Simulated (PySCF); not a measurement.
# Peak assignment

Molfile (atoms numbered from 1):
```
C2H9FOSi2
     RDKit          3D

 15 14  0  0  0  0  0  0  0  0999 V2000
   -2.6025    0.2629   -0.4753 C   0  0  0  0  0  0  0  0  0  0  0  0
   -1.4284   -1.0936    0.1350 Si  0  0  0  0  0  4  0  0  0  0  0  0
    0.0948   -0.5070    0.1534 O   0  0  0  0  0  0  0  0  0  0  0  0
    1.2906    0.4900    0.5831 Si  0  0  0  0  0  4  0  0  0  0  0  0
    2.6356    0.2348   -0.7549 C   0  0  0  0  0  0  0  0  0  0  0  0
    3.7312    1.0390   -0.4990 F   0  0  0  0  0  0  0  0  0  0  0  0
   -2.3247    0.6106   -1.4672 H   0  0  0  0  0  0  0  0  0  0  0  0
   -3.6264   -0.0944   -0.5276 H   0  0  0  0  0  0  0  0  0  0  0  0
   -2.5883    1.1245    0.1878 H   0  0  0  0  0  0  0  0  0  0  0  0
   -1.3393   -2.2246   -0.7869 H   0  0  0  0  0  0  0  0  0  0  0  0
   -1.7496   -1.4992    1.5045 H   0  0  0  0  0  0  0  0  0  0  0  0
    0.8170    1.8733    0.5609 H   0  0  0  0  0  0  0  0  0  0  0  0
    1.7816    0.0825    1.8969 H   0  0  0  0  0  0  0  0  0  0  0  0
    3.0124   -0.7915   -0.7854 H   0  0  0  0  0  0  0  0  0  0  0  0
    2.2916    0.5007   -1.7586 H   0  0  0  0  0  0  0  0  0  0  0  0
  1  2  1  0
  2  3  1  0
  3  4  1  0
  4  5  1  0
  5  6  1  0
  1  7  1  0
  1  8  1  0
  1  9  1  0
  2 10  1  0
  2 11  1  0
  4 12  1  0
  4 13  1  0
  5 14  1  0
  5 15  1  0
M  END
```

- coordinates at the GFN2-xTB level
- GIAO PBE0/pcSseg-1 shieldings
- run in PySCF 2.14.0 with density-fitted response routines
- averaged over atoms made equivalent by symmetry, fast rotation or ring inversion, non-relativistic Hamiltonian, single conformer, in vacuum

Shifts are taken against calculated references (same method and geometry level): 13C, 1H vs TMS.

Task: Assign these signals to the numbered atoms. 13C{1H} NMR (computed): δ 78.1, -0.6.

Result: 
| δ (ppm) | atoms | environment | reason |
| --- | --- | --- | --- |
| 78.1 | C5 | sp3 CH2 bonded to F and Si | pulled downfield by the heteroatom |
| -0.6 | C1 | methyl carbon bonded to Si | an electropositive neighbour leaves it electron-rich and shielded |

Task: Assign these signals to the numbered atoms. 1H NMR (400 MHz, computed): δ 5.19 (q, 2H), 5.15 (m, 2H), 4.97 (m, 2H), 0.35 (t, 3H).

Result: 
| δ (ppm) | atoms | environment | reason |
| --- | --- | --- | --- |
| 5.19 | H10/H11 | hydrogen on a silicon bonded to C, O | – |
| 5.15 | H12/H13 | hydrogen on a silicon bonded to C, O | – |
| 4.97 | H14/H15 | hydrogen on an sp3 CH2 bonded to F and Si | its carbon carries F, an electronegative neighbour |
| 0.35 | H7/H8/H9 | hydrogen on a methyl carbon bonded to Si | an electropositive neighbour shields it, as in TMS itself |

H10/H11 and H12/H13 lie closer than the usual error of such a calculation, so a measured spectrum could show them in the other order.

Splittings by 19F in the carbon and heteronuclear signals aren't shown, as no couplings were computed. Shifts are as computed. Against solution values, carbons near 30 ppm lie about +3 ppm off and those near 130 ppm about +5 ppm. Of 1211 compounds with measured shifts, 218 miss one by over three times the rms of a fit or turn the order of signals round; such compounds aren't used in these exercises. Multiplicities follow the n + 1 count of equivalent neighbours, as no J values were calculated; m marks all less simple cases, F and P coupling included.

Timing: the PBE0/pcSseg-1 NMR shielding run behind this (15 atoms in its input) took 32 s of wall time on one thread (processor not recorded).
